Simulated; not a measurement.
Results of a calculation; reference values are marked as such.
Species: In5+. Configuration: [Kr] 4d(3/2: 4, 5/2: 3) 5s1 (not the ground configuration).

Level of theory: Dirac Kohn-Sham, BLYP, spin-unpolarised, spherical densities, finite nucleus; Fermi nuclear charge, rms radius 4.6156 fm (a radial shooting solver on a logarithmic mesh with Libxc functionals).

Energy parts (hartree):
total: -5876.03076
kinetic: 6175.06890
electron-nucleus: -14136.60645
Hartree: 2243.37816
exchange-correlation: -157.87137

Orbitals (lengths in bohr, moments of r in powers of bohr; r(90%) holds 90 % of the orbital's charge):
orbital  occ.  eigenvalue (hartree)  r(90%)
1s1/2       2             -1022.293  0.0534
2s1/2       2             -155.4988   0.198
2p1/2       2             -145.2244   0.178
2p3/2       4             -137.4712   0.185
3s1/2       2             -31.80987   0.513
3p1/2       2             -27.66427   0.511
3p3/2       4             -26.26223   0.527
3d3/2       4             -18.92899   0.508
3d5/2       6             -18.64140   0.513
4s1/2       2              -7.11734    1.20
4p1/2       2              -5.73675    1.28
4p3/2       4              -5.47678    1.32
4d3/2       4              -3.28067    1.59
4d5/2       3              -3.24171    1.61
5s1/2       1              -2.24046    2.75

The highest occupied level is 5s1/2 at -60.966 eV. The electron density at the nucleus is 1.749e+05 e/bohr^3. The density falls to 0.001 e/bohr^3 at r = 3.10 bohr. Summed over all electrons, <r^2> = 22.76 bohr^2, which gives a Langevin (diamagnetic) susceptibility term of -18 x 10^-6 cm^3/mol.

Cost: the run behind this took 0.11 s (wall time) on one thread (processor not recorded).
